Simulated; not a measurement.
**Two structures of GeH3LiTe**

Structure a: a singlet given by its coordinates. Structure b: a singlet given by its coordinates. Both are isolated molecules in the gas phase, relaxed with PBE0-D3(BJ)/def2-SVP.

a (Å):

```xyz
6

Ge    0.7931    1.8143   -0.1210
Li   -0.5281   -0.3720   -0.8305
Te   -1.4782    1.9243   -1.1967
H     0.9106    2.2771    1.3454
H     1.9899    2.3618   -0.9251
H     1.1132    0.2420   -0.0275
```

Close contacts (Å): Ge1–Li2 2.65, Ge1–Te3 2.52, Li2–Te3 2.51, Ge1–H4 1.54, Ge1–H5 1.54, Ge1–H6 1.61, Li2–H6 1.93.

b (Å):

```yaml
atoms:
  - { symbol: Ge, position_ang: [1.7743, 1.9269, -0.2615] }
  - { symbol: Li, position_ang: [0.1642, 0.1089, -1.0149] }
  - { symbol: Te, position_ang: [-0.9771, 2.3914, -0.3045] }
  - { symbol: H, position_ang: [-1.1632, 2.0029, 1.3040] }
  - { symbol: H, position_ang: [1.5299, 1.2688, -1.7556] }
  - { symbol: H, position_ang: [1.4455, 0.4071, 0.3060] }
```

Close contacts (Å): Ge1–Li2 2.54, Ge1–Te3 2.79, Li2–Te3 2.65, Ge1–H5 1.65, Ge1–H6 1.66, Li2–H5 1.94, Li2–H6 1.86, Te3–H4 1.67.

Task: Estimate which is lower in electronic energy at CCSD(T)/def2-TZVPP, and by roughly how much.

Result: The CCSD(T)/def2-TZVPP calculation puts structure a lower, by 0.674 eV.

The same difference at several levels:

```json
{"level": "PBE0-D3(BJ)/def2-SVP", "geometry": "PBE0-D3(BJ)/def2-SVP", "E(b) − E(a) (eV)": "+0.576", "departure from the last row (eV)": "−0.098", "job, with rough time for the two": "optimisation, 58 s"}
{"level": "HF/def2-TZVPP", "geometry": "PBE0-D3(BJ)/def2-SVP", "E(b) − E(a) (eV)": "+0.891", "departure from the last row (eV)": "+0.217", "job, with rough time for the two": "part of the CCSD(T) run"}
{"level": "MP2/def2-TZVPP", "geometry": "PBE0-D3(BJ)/def2-SVP", "E(b) − E(a) (eV)": "+0.826", "departure from the last row (eV)": "+0.152", "job, with rough time for the two": "part of the CCSD(T) run"}
{"level": "CCSD(T)/def2-TZVPP", "geometry": "PBE0-D3(BJ)/def2-SVP", "E(b) − E(a) (eV)": "+0.674", "departure from the last row (eV)": "", "job, with rough time for the two": "single point, 89 s"}
```

None of the levels shown reverses the order. The largest departure from CCSD(T)/def2-TZVPP is that of HF/def2-TZVPP, 0.217 eV. Levels run at GFN2-xTB geometries aren't shown.

With harmonic frequencies from PBE0-D3(BJ)/def2-SVP (ideal gas, rigid rotor, one conformer each, 298.15 K, 1 atm): the zero-point term adds −0.062 eV; ΔH is +0.620 and ΔG +0.601 eV.

The correlated steps freeze 13 core orbitals; the filled d shell of Ge and Te is correlated; the last core shell of Li is correlated, in a basis made for valence electrons. Atoms past krypton carry core potentials in the def2 sets and no spin–orbit term is included. Mirror images aren't counted in ΔG. Programs: an electronic-structure code; the last row on 2 threads of Intel(R) Xeon(R) Processor @ 2.70GHz on a shared host.
